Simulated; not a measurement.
Saddle point of C$_{2}$H$_{10}$OSi, closed shell (CH₆OSi ([CH3][O][SiH3]) + CH₄ → C₂H₈OSi (CO[SiH2]C) + H₂; bonds formed: Si1–C8, H2–H7; bonds broken: Si1–H2, H7–C8), PBE0-D4/def2-TZVP structure:

```xyz
14
angstrom
Si -0.4518 0.5001 0.0298
H 1.1001 -0.2493 0.1436
O -1.0339 -0.8367 0.8028
C -0.3688 -1.6162 1.7646
H -1.7326 0.7880 -0.6738
H -0.0103 1.6332 0.8749
H 0.9665 0.3016 -0.7524
C 0.4913 1.1226 -1.8154
H 0.6797 -1.7895 1.4947
H -0.8755 -2.5806 1.8353
H -0.3956 -1.1335 2.7469
H -0.0020 0.5269 -2.5843
H 1.5575 1.2029 -2.0664
H 0.0754 2.1306 -1.8004
```

Energies are electronic, without zero-point energy. Barriers and step energies count from the start structure reached by relaxing down the imaginary mode; all methods use the PBE0-D4 structures, on which another method's saddle can fall below an end. Basis: def2-TZVPP, with def2-QZVPP for the basis limit; cores frozen in the correlated methods. B3LYP uses VWN-RPA correlation. Extrapolation: Hartree–Fock as exp(−7.88 √X), correlation as X^−2.97.

| method | barrier (kJ/mol) | step energy (kJ/mol) |
| --- | --- | --- |
| SPW92 | 217.6 | 12.2 |
| PBE-D4 | 257.1 | 15.2 |
| BLYP-D4 | 287.0 | 18.2 |
| r2SCAN-D4 | ? | 16.0 |
| B97M-V | ? | 20.6 |
| PBE0-D4 | 277.3 | 17.7 |
| B3LYP-D4 | 300.9 | 20.7 |
| r2SCAN0-D4 | 288.2 | 18.0 |
| BHLYP-D4 | ? | 24.5 |
| CAM-B3LYP-D4 | 307.9 | 22.0 |
| wB97X-V | 304.5 | 19.9 |
| wB97M-V | 297.4 | 17.1 |
| B2PLYP | 308.8 | 22.3 |
| PBE-QIDH | 295.2 | 18.6 |
| RPA on PBE | 310.5 | 23.0 |
| HF | 394.3 | 38.2 |
| MP2 | 301.4 | 15.6 |
| CCSD | 320.8 | 23.6 |
| CCSD(T) | 307.4 | 20.2 |

Task: Fill in the withheld barriers. (An estimate is asked for; the value comes from the calculation.)

Result: By the calculation: r2SCAN-D4 274.3; BHLYP-D4 325.9; B97M-V 285.3 kJ/mol. Each is the energy of the saddle less that of the start structure, by the same method.

For comparison, the barrier by CCSD(T) at an estimated basis limit (MP2 extrapolated from triple and quadruple zeta, plus CCSD(T) − MP2 in triple zeta) is 302.7 kJ/mol.

T1 diagnostic: at most 0.012.

Labels in which every atom is bracketed show which atoms are joined, not bond orders.

For scale, one of the runs: CCSD(T)/def2-TZVPP, 275 basis functions, launched by `dft run in.yaml --threads 8 --pin off --events-out ev --progress --plain --max-ram 19148MiB`. The run took 27 s on 8 CPU threads of an Intel Xeon 6975P-C (shared host), with 8.3 GiB of host memory at its peak.
